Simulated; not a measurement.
The program was given this input for GeF4 in a triplet state, which is an excited state (the ground state is a closed-shell singlet):
Input:
```yaml
crystal:
  periodic: [false, false, false]
  atoms:
    - {symbol: F, position_ang: [1.27560000, -1.08000000, -0.08540000]}
    - {symbol: Ge, position_ang: [-0.00110000, -0.00030000, -0.00070000]}
    - {symbol: F, position_ang: [0.59470000, 1.56410000, -0.00640000]}
    - {symbol: F, position_ang: [-1.00880000, -0.21820000, -1.31790000]}
    - {symbol: F, position_ang: [-0.86040000, -0.26560000, 1.41050000]}
basis:
  gaussian:
    orbitals: cc-pVDZ
hamiltonian:
  xc: r2scan
magnetization: {spin_polarized: true, initial_magnetization: 2}
```

Q: Give the <S^2> at the level R2SCAN/cc-pVDZ.

A: 2.003

Q: Give the number of basis functions at the level R2SCAN/cc-pVDZ.

A: 83

Q: What is the computed total energy of this triplet (R2SCAN/cc-pVDZ)?

A: -2476.0123 Eh
